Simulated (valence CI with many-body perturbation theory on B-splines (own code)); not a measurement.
**E1 line list for Db¹⁰⁰⁺**

Level of theory: valence CI with perturbative core correlation (CI+MBPT): three valence electrons over a frozen Dirac-Fock core [He], a basis of 11 s, 11 p, 9 d, 7 f, 5 g, 2 h, 1 i functions for each j, with the one-electron correlation potential Σ1, the two-electron term Σ2, the three-electron term Σ3, Breit, model QED; selected CI, second order for the rest (own B-spline code, finite nucleus).

The last digits are not significant, and no measured levels were compared; by estimate large intervals hold to a few tenths of a per cent, small ones and those within an open d or f shell to about a per cent.

Lines 51 to 100 of 270 in falling wavelength, among levels below 36067 eV, chosen from the strongest by gf and those to the six lowest levels. Wavelengths and rates use the calculated energies. Electric multipoles are in the length gauge, E1 and E2 with the static RPA response of the core. Weak lines are less certain than strong ones. Lines between different terms over intervals too small for the method are left out, as are lines whose strength nearly cancels. The highest levels of a list are the least certain.

Levels are named by their leading jj configuration (3d3/2^4 stands for four electrons in 3d with j = 3/2), which in mixed levels can hold well under half, so a name can repeat and another be missing. Letters in brackets count levels of one name in rising energy.

| λ vac (nm) | Upper | Lower | A (s⁻¹) | S (a.u.) with core polarisation | S without |
| --- | --- | --- | --- | --- | --- |
| 0.4910 | (2s^2 3p3/2) J=3/2 | (2s^2 3s) J=1/2 | 6.82e+13 | 1.59e-02 | 1.59e-02 |
| 0.4909 | (2s 2p1/2 3p3/2) J=5/2 | (2s 2p1/2 3s) J=3/2 | 6.80e+13 | 2.38e-02 | 2.38e-02 |
| 0.4887 | (2s 2p1/2 3p3/2) J=3/2 [b] | (2s 2p1/2 3s) J=3/2 | 3.09e+13 | 7.13e-03 | 7.13e-03 |
| 0.2030 | (2p1/2^2 4p1/2) J=1/2 | (2p1/2^2 3d3/2) J=3/2 | 1.54e+14 | 1.27e-03 | 1.27e-03 |
| 0.2028 | (2s 2p1/2 4p1/2) J=1/2 [a] | (2s 2p1/2 3d3/2) J=3/2 [a] | 1.49e+14 | 1.23e-03 | 1.23e-03 |
| 0.2027 | (2s 2p1/2 4p1/2) J=3/2 | (2s 2p1/2 3d3/2) J=5/2 | 1.15e+14 | 1.89e-03 | 1.89e-03 |
| 0.2027 | (2s^2 4p1/2) J=1/2 | (2s^2 3d3/2) J=3/2 | 1.54e+14 | 1.26e-03 | 1.26e-03 |
| 0.2024 | (2s 2p1/2 4s) J=1/2 [a] | (2s 2p1/2 3p3/2) J=3/2 [a] | 2.50e+14 | 2.05e-03 | 2.05e-03 |
| 0.2024 | (2s 2p1/2 4s) J=3/2 | (2s 2p1/2 3p3/2) J=3/2 [b] | 8.46e+13 | 1.38e-03 | 1.38e-03 |
| 0.2022 | (2p1/2^2 4s) J=1/2 | (2p1/2^2 3p3/2) J=3/2 | 3.99e+14 | 3.26e-03 | 3.26e-03 |
| 0.2021 | (2s^2 4s) J=1/2 | (2s^2 3p3/2) J=3/2 | 3.68e+14 | 3.00e-03 | 3.00e-03 |
| 0.2021 | (2s 2p1/2 4s) J=1/2 [b] | (2s 2p1/2 3p3/2) J=1/2 | 1.78e+14 | 1.45e-03 | 1.45e-03 |
| 0.2020 | (2s 2p1/2 4s) J=3/2 | (2s 2p1/2 3p3/2) J=5/2 | 2.89e+14 | 4.70e-03 | 4.70e-03 |
| 0.2019 | (2s 2p1/2 4s) J=1/2 [b] | (2s 2p1/2 3p3/2) J=3/2 [b] | 2.32e+14 | 1.89e-03 | 1.89e-03 |
| 0.2017 | (2p1/2 2p3/2 3p1/2) J=1/2 | (2s 2p1/2 3p3/2) J=3/2 [a] | 1.59e+14 | 1.29e-03 | 1.29e-03 |
| 0.1885 | (2s 2p1/2 4p3/2) J=5/2 | (2s 2p1/2 3d5/2) J=7/2 | 5.11e+13 | 1.01e-03 | 1.01e-03 |
| 0.1816 | (2s 2p1/2 4f5/2) J=5/2 [b] | (2s 2p1/2 3d5/2) J=5/2 [b] | 6.34e+13 | 1.12e-03 | 1.12e-03 |
| 0.1814 | (2s 2p1/2 4f5/2) J=5/2 [a] | (2s 2p1/2 3d5/2) J=5/2 [a] | 8.70e+13 | 1.54e-03 | 1.54e-03 |
| 0.1812 | (2s 2p1/2 4f5/2) J=7/2 | (2s 2p1/2 3d5/2) J=7/2 | 8.51e+13 | 2.00e-03 | 2.00e-03 |
| 0.1812 | (2s^2 4f5/2) J=5/2 | (2s^2 3d5/2) J=5/2 | 9.09e+13 | 1.60e-03 | 1.60e-03 |
| 0.1785 | (2s^2 4f7/2) J=7/2 | (2s^2 3d5/2) J=5/2 | 1.40e+15 | 3.15e-02 | 3.15e-02 |
| 0.1722 | (2s 2p1/2 4d3/2) J=3/2 [a] | (2s 2p1/2 3p3/2) J=3/2 [a] | 1.26e+14 | 1.27e-03 | 1.27e-03 |
| 0.1721 | (2s 2p1/2 4d3/2) J=5/2 | (2s 2p1/2 3p3/2) J=5/2 | 1.15e+14 | 1.73e-03 | 1.73e-03 |
| 0.1719 | (2s^2 4d3/2) J=3/2 | (2s^2 3p3/2) J=3/2 | 1.31e+14 | 1.32e-03 | 1.32e-03 |
| 0.1696 | (2s 2p1/2 4f5/2) J=5/2 [a] | (2s 2p1/2 3d3/2) J=3/2 [b] | 1.18e+14 | 1.70e-03 | 1.70e-03 |
| 0.1687 | (2s 2p1/2 4f5/2) J=3/2 | (2s 2p1/2 3d3/2) J=1/2 | 1.07e+15 | 1.01e-02 | 1.01e-02 |
| 0.1686 | (2s 2p1/2 4f5/2) J=5/2 [b] | (2s 2p1/2 3d3/2) J=3/2 [b] | 1.08e+15 | 1.53e-02 | 1.53e-02 |
| 0.1686 | (2s 2p1/2 4f5/2) J=3/2 | (2s 2p1/2 3d3/2) J=3/2 [b] | 3.27e+14 | 3.09e-03 | 3.09e-03 |
| 0.1683 | (2s 2p1/2 4f5/2) J=5/2 [a] | (2s 2p1/2 3d3/2) J=3/2 [a] | 1.30e+15 | 1.83e-02 | 1.83e-02 |
| 0.1683 | (2s^2 4f5/2) J=5/2 | (2s^2 3d3/2) J=3/2 | 1.40e+15 | 1.97e-02 | 1.97e-02 |
| 0.1682 | (2s 2p1/2 4f5/2) J=7/2 | (2s 2p1/2 3d3/2) J=5/2 | 1.40e+15 | 2.63e-02 | 2.63e-02 |
| 0.1682 | (2s 2p1/2 4f5/2) J=5/2 [b] | (2s 2p1/2 3d3/2) J=5/2 | 2.37e+14 | 3.34e-03 | 3.34e-03 |
| 0.1673 | (2s 2p1/2 4f5/2) J=5/2 [b] | (2s 2p1/2 3d3/2) J=3/2 [a] | 1.07e+14 | 1.48e-03 | 1.48e-03 |
| 0.1671 | (2s 2p1/2 4d5/2) J=3/2 | (2s 2p1/2 3p3/2) J=1/2 | 5.33e+14 | 4.90e-03 | 4.90e-03 |
| 0.1670 | (2s 2p1/2 4d5/2) J=5/2 [b] | (2s 2p1/2 3p3/2) J=3/2 [b] | 6.00e+14 | 8.27e-03 | 8.28e-03 |
| 0.1670 | (2s 2p1/2 4d5/2) J=3/2 | (2s 2p1/2 3p3/2) J=3/2 [b] | 1.66e+14 | 1.53e-03 | 1.53e-03 |
| 0.1670 | (2s 2p1/2 4d5/2) J=5/2 [a] | (2s 2p1/2 3p3/2) J=3/2 [a] | 7.12e+14 | 9.81e-03 | 9.81e-03 |
| 0.1669 | (2s 2p1/2 4d5/2) J=7/2 | (2s 2p1/2 3p3/2) J=5/2 | 7.14e+14 | 1.31e-02 | 1.31e-02 |
| 0.1668 | (2s 2p1/2 4d5/2) J=5/2 [b] | (2s 2p1/2 3p3/2) J=5/2 | 1.10e+14 | 1.51e-03 | 1.51e-03 |
| 0.1667 | (2s^2 4d5/2) J=5/2 | (2s^2 3p3/2) J=3/2 | 7.11e+14 | 9.75e-03 | 9.75e-03 |
| 0.1649 | (2s^2 2p3/2) J=3/2 | (2s 2p1/2^2) J=1/2 | 3.04e+12 | 2.69e-05 | 2.70e-05 |
| 0.1482 | (2s 2p1/2 2p3/2) J=3/2 [a] | (2s^2 2p1/2) J=1/2 | 4.96e+12 | 3.18e-05 | 3.18e-05 |
| 0.1477 | (2s 2p3/2^2) J=5/2 | (2s^2 2p3/2) J=3/2 | 1.32e+14 | 1.26e-03 | 1.26e-03 |
| 0.1470 | (2p1/2 2p3/2^2) J=3/2 | (2s 2p1/2 2p3/2) J=1/2 | 3.37e+14 | 2.11e-03 | 2.11e-03 |
| 0.1469 | (2p1/2 2p3/2^2) J=3/2 | (2s 2p1/2 2p3/2) J=3/2 [b] | 4.13e+13 | 2.59e-04 | 2.59e-04 |
| 0.1466 | (2p1/2 2p3/2^2) J=5/2 | (2s 2p1/2 2p3/2) J=3/2 [b] | 4.17e+14 | 3.89e-03 | 3.89e-03 |
| 0.1462 | (2p1/2 2p3/2 3s) J=1/2 | (2s 2p1/2 3s) J=1/2 [b] | 2.57e+14 | 7.94e-04 | 7.94e-04 |
| 0.1461 | (2p1/2 2p3/2 3s) J=3/2 [b] | (2s 2p1/2 3s) J=1/2 [b] | 3.34e+14 | 2.06e-03 | 2.06e-03 |
| 0.1460 | (2p3/2^3) J=3/2 | (2s 2p3/2^2) J=3/2 | 8.30e+14 | 5.10e-03 | 5.10e-03 |
| 0.1459 | (2p3/2^3) J=3/2 | (2s 2p3/2^2) J=1/2 | 2.02e+14 | 1.24e-03 | 1.24e-03 |

The run behind this took 1.7 min on one thread of Arm Neoverse V1. The host was shared with other jobs, which can slow a run.
